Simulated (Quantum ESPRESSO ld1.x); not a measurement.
ld1.x (Quantum ESPRESSO 7.5) input

```
 &input
    atom='Cf',
    iswitch=1,
    rel=1,
    dft='REVPBE',
    config='[Kr] 4d10 4f10',
    verbosity='high',
    prefix='ld1',
    max_out_wfc=37,
    file_charge='ld1.rho',
 /
```

Command: `OMP_NUM_THREADS=1 ld1.x < ld1.in > ld1.out`

Output (excerpt):

```
     Program LD1 v.7.5 starts

     --------------------------- All-electron run ----------------------------

     scalar relativistic calculation

     atomic number is 98.00
     dft =REVPBE   lsd =0 sic =0 latt =0  beta=0.20 tr2=1.0E-14
     Exchange-correlation= REVPBE
                           (   1   4   4   4   0   0   0)
     mesh =2149 r(mesh) =  99.38811 a.u. xmin = -8.00 dx = 0.00800
     1 Ry =  13.60569312 eV, c = 137.03599908

     n l     nl                  e(Ry)          e(Ha)          e(eV)
     1 0     1S 1( 2.00)  -10105.430457693   -5052.715228847-137491.3856831
     2 0     2S 1( 2.00)   -2033.563672028   -1016.781836014 -27668.0432677
     2 1     2P 1( 6.00)   -1668.588621140    -834.294310570 -22702.3047278
     3 0     3S 1( 2.00)    -610.462769000    -305.231384500  -8305.7690980
     3 1     3P 1( 6.00)    -510.500885382    -255.250442691  -6945.7183855
     4 0     4S 1( 2.00)    -240.872817252    -120.436408626  -3277.2416332
     4 1     4P 1( 6.00)    -207.158851210    -103.579425605  -2818.5397573
     3 2     3D 1(10.00)    -433.438464231    -216.719232115  -5897.2307320
     4 2     4D 1(10.00)    -177.207111419     -88.603555709  -2411.0255772
     4 3     4F 1(10.00)    -147.852105019     -73.926052510  -2011.6303685

     final scf error:  1.2E-15 reached in  30 iterations

     Etot =  -63878.235708 Ry,  -31939.117854 Ha, -869107.672279 eV

     Ekin =   77977.225551 Ry,   38988.612776 Ha, 1060934.201432 eV
     Encl = -157205.365459 Ry,  -78602.682729 Ha,-2138887.959722 eV
     Eh   =   16278.834067 Ry,    8139.417033 Ha,  221484.820711 eV
     Exc  =    -928.929867 Ry,    -464.464933 Ha,  -12638.734699 eV
```

Run on one thread of a shared host, so times are rough (Intel(R) Xeon(R) Processor @ 2.60GHz): 0.66 s of CPU time, 0.69 s wall, 30 iterations on 2149 mesh points.
